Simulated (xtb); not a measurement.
octasulfur (S₈), singlet, in a ring conformer of lower symmetry than the crown-shaped ground state, at a GFN2-xTB geometry, atoms displaced at random by about 0.02 Å a coordinate.

xtb was given this input:
```
$ xtb mol.xyz --gfn 2 --opt --json

# file mol.xyz
8

S      1.73260877    -1.74230449     0.08545472
S      1.50513802    -0.10376254     1.12622877
S      1.90419674     1.61123985     0.04487733
S      0.11520668     2.06851430    -0.94664529
S     -1.40553657     1.77904621     0.43247921
S     -2.39123708     0.09858949    -0.23492008
S     -1.50169191    -1.63485523     0.47877029
S     -0.04894140    -2.09345231    -0.89653599
```

Q: What does this run give for the total energy at the end of the optimisation, dipole moment, HOMO-LUMO gap?

A: 
| Item | Value |
|---|---|
| total energy at the end of the optimisation | -26.1094 Eh |
| dipole moment | 0.28 D |
| HOMO-LUMO gap | 2.37 eV |
